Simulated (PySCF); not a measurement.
**19F chemical shifts**

- GIAO PBE0/pcSseg-1 shieldings
- structure optimised with GFN2-xTB
- code: PySCF 2.14
- no solvent, no relativistic terms, a single conformation, fast rotation and ring inversion assumed for equivalent nuclei

Shieldings were converted by a linear fit to measured shifts: 19F (scatter 6.0 ppm rms, 7.0 ppm with the 5 outliers that the fit left out vs CFCl3, solution or neat liquid, with a term for F on sp3 carbon). A few per cent of atoms miss by over 2 rms, more outside the fitted compound classes.

(1) Give the 19F shifts of `F[C@@H]1C[SiH2]CC/C1=C\Cl`, `F[C@@H]1C[SiH2]CC/C1=C/Cl`, `C=C(F)C/C(Cl)=C/C[SiH3]`, `N#C[SiH2]/C=C1C=CC/1=C\F`.

(2) Order these by 19F shift, lowest first.
A. C#CC(F)(F)[SiH2][SiH2][SiH3]
B. C=C[C@@]1(Cl)[SiH2]CC[C@@H]1F
C. F[C@@H]1[C@@H]([C@@H]([SiH3])Cl)C12CC2
D. C=C[C@]1(F)C[Si@H](CCl)C1
E. Fc1cnn([SiH3])c1[SiH3]
F. N#CC#C[C@@H]1C=C[C@@H](F)[SiH2]1

Results:

(1) 
```tsv
compound	environment	δ (ppm)
F[C@@H]1C[SiH2]CC/C1=C\Cl	fluorine on an sp3 carbon	-163.3
F[C@@H]1C[SiH2]CC/C1=C/Cl	fluorine on an sp3 carbon	-180.0
C=C(F)C/C(Cl)=C/C[SiH3]	vinylic fluorine	-92.4
N#C[SiH2]/C=C1C=CC/1=C\F	vinylic fluorine	-132.4
```

(2) F (-211.2 ppm, fluorine on an sp3 carbon), C (-201.2 ppm, fluorine on an sp3 carbon), B (-189.0 ppm, fluorine on an sp3 carbon), E (-167.0 ppm, aryl fluorine), D (-135.3 ppm, fluorine on an sp3 carbon), A (-93.6 ppm, fluorine of a CF2 group).

Timing: 10 timed runs behind this (PBE0/pcSseg-1 NMR shielding; inputs of 15 to 19 atoms) took 50 s to 2.7 min of wall time each (median 84 s), on one thread of various Arm Neoverse and Intel Xeon processors. The hosts were shared with other jobs, which can slow a run.
